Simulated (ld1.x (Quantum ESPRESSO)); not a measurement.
Debugging a pseudopotential input (francium, ld1.x (Quantum ESPRESSO) 7.5)

Command:

```bash
ld1.x < Fr.in > Fr.out
```

Input:

```
&input
   title='Fr', zed=87., rel=1, dft='SCAN', iswitch=3,
   config='[Rn] 6d1 7s0 7p0',
   nld=3, rlderiv=4.55, eminld=-2.0, emaxld=5.0, deld=0.02
 /
 &inputp
   pseudotype=2, tm=.true., lloc=0,
   nlcc=.false.,
   file_pseudopw='Fr.UPF', file_wfcaegen='ae.wfc', file_wfcncgen='nc.wfc', file_beta='beta', file_chi='chi'
 /
3
7P  2  1   0.00   0.00  4.15  4.15  0.0
6D  3  2   1.00   0.00  4.20  4.20  0.0
7S  1  0   0.00   0.00  4.20  4.20  0.0
 &test
   configts(1)='6d1 7s0 7p0'
 /
```

This is an input that runs to its end, with one change: functional typed as SCAN. The unchanged file is no sound one. Note: ghost state, extra bound levels that the all-electron valence spectrum of the same l lacks: p at -53.9 eV. A true bound ghost makes a file unfit for plane-wave use.

Q: How does the run end?

A: The program refuses the input: "ld1_setup: meta-GGA implemented only for all-electron case".

```

     WARNING: libxc functional with ID  263 depends
      on external parameters: check the user_guide of
      QE if you need to modify them or to check their
      default values.

 %%%%%%%%%%%%%%%%%%%%%%%%%%%%%%%%%%%%%%%%%%%%%%%%%%%%%%%%%%%%%%%%%%%%%%%%%%%%%%
     Error in routine ld1_setup (3):
     meta-GGA implemented only for all-electron case
 %%%%%%%%%%%%%%%%%%%%%%%%%%%%%%%%%%%%%%%%%%%%%%%%%%%%%%%%%%%%%%%%%%%%%%%%%%%%%%

     stopping ...
```
